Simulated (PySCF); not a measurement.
Geometries of 2 isomers of C2H3Cl3GaN, from PySCF, PBE0-D3(BJ)/def2-SVP geometry optimisation, gas phase. One conformer each, no zero-point energy, no frequencies.

Task: Which is lower in electronic energy at this level?
A.
```xyz
10
angstrom
Ga     0.055   -0.006   -2.392
C      0.079   -0.009   -0.286
N      0.041   -0.009    0.870
C     -0.022   -0.009    2.277
H     -1.075   -0.039    2.592
H      0.450    0.904    2.663
H      0.503   -0.891    2.666
Cl     2.158    0.011   -2.881
Cl    -1.047    1.815   -2.753
Cl    -1.019   -1.844   -2.753
```
B.
```xyz
10
angstrom
Ga     0.061    0.003   -2.387
N      0.061   -0.003   -0.321
C      0.025   -0.010    0.828
C     -0.029   -0.019    2.271
H     -1.077   -0.075    2.597
H      0.425    0.902    2.663
H      0.519   -0.891    2.656
Cl     2.175    0.023   -2.799
Cl    -1.031    1.824   -2.749
Cl    -1.005   -1.831   -2.755
```

Result: B. That is Ga(NCMe)Cl3 (`CC#[N]->[Ga]([Cl])([Cl])[Cl]`), 18.9 kcal/mol below the other.

| SMILES | atoms numbered as above | E (Eh) | relative (kcal/mol) | relative (kJ/mol) | dipole (D) |
| --- | --- | --- | --- | --- | --- |
| CC#[N]->[Ga]([Cl])([Cl])[Cl] | – | -3436.77735 | 0.0 | 0.0 | 9.60 |
| C[N+]#[C-]->[Ga]([Cl])([Cl])[Cl] | – | -3436.74728 | 18.9 | 79.0 | 9.56 |

Time and hardware: of two timed runs behind this (PBE0-D3(BJ)/def2-SVP geometry optimisation; inputs of 10 atoms), the shorter took 97 s of wall time and the longer 5.9 min, on one thread of Arm Neoverse V1 or Intel Xeon at 2.5 GHz. The hosts were shared with other jobs, which can slow a run.
